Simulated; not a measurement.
Results of a calculation; reference values are marked as such.
Fractional charge and spin in the 6s shell of protactinium: the spin-up occupation runs from 0 to 1 and the spin-down occupation from 0 to 1; the fullest corner is Pa3+, [Xe] 4f14 5d10 5f(up 1, down 1) 6p6 6s(up 1, down 1). Code: a radial shooting solver on a logarithmic mesh with Libxc functionals. Model: scalar-relativistic Kohn-Sham, LDA (Slater exchange, Perdew-Wang correlation), spin-polarised, spherical densities, point nucleus. Energy (eV) minus the two flat planes that join the four corners (they meet along the diagonal where the two added fractions sum to one electron); zero is where a piecewise linear energy would lie.

down \ up,0,0.25,0.5,0.75,1
0,0.000,-1.275,-1.695,-1.268,0.000
0.25,-1.275,-1.648,-1.175,0.138,-1.218
0.5,-1.695,-1.175,0.183,-1.128,-1.618
0.75,-1.268,0.138,-1.128,-1.573,-1.208
1,0.000,-1.218,-1.618,-1.208,0.000

Corners above the fullest one (they belong to Pa4+ and the next ion): (up 1, down 0) 74.589 eV, (up 0, down 1) 74.589 eV, (up 0, down 0) 163.17 eV. With half an added electron in each spin the energy lies 0.183 eV from the planes, and with half an added electron in spin up alone -1.695 eV. The planes are only a guide here: the flat-plane condition holds for ground states with one frontier orbital, while this shell lies below other occupied shells, so the corners above the fullest one are inner-hole states and not the ground states of those ions.

Run times: 15 timed runs behind this needed 0.43 to 0.47 s of wall time each (median 0.45 s), on one thread (processor not recorded).
